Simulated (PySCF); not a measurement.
Delta-SCF ions had no search for a lower state. Excitations are Tamm–Dancoff values on a coarser integration grid. The basis has no diffuse functions, so Rydberg states are missing or too high.

## C2H7BO, SMILES `CB(C)O` (C–B–O–H torsion 2°) (charge 0, multiplicity 1)

These are PBE0-D4/def2-TZVP in PySCF 2.14.0 values and carry that method's errors.

```
Property                                                                       Value
-------------------------------------------  ---------------------------------------
HOMO                                                                        -8.41 eV
dipole moment                                                              0.296 e·Å
HOMO–LUMO gap                                                                9.10 eV
LUMO                                                                         0.69 eV
S1 excitation (TDA)                                                          7.25 eV
S1 oscillator strength                                                         0.000
brightest of the four lowest singlets (TDA)                                  7.82 eV
T1 excitation (TDA)                                                          6.66 eV
S1–T1 gap (TDA)                                                              0.60 eV
vertical ionisation energy (Delta-SCF)                                      10.65 eV
total energy                                                            -180.4279 Ha
cost                                         about 2.1 core-minutes (a rough figure)
```

```xyz
11

C     -1.2466    -0.3608     0.4037
B      0.0307     0.3333    -0.2042
C      1.4654    -0.2847    -0.0561
O     -0.0667     1.5063    -0.8929
H     -1.4969    -1.2414    -0.2003
H     -1.0603    -0.7378     1.4134
H     -2.1370     0.2746     0.4361
H      2.2013     0.1866    -0.7098
H      1.8084    -0.1570     0.9779
H      1.4667    -1.3637    -0.2372
H     -0.9649     1.8447    -0.9306
```
Charge 0, spin multiplicity 1.
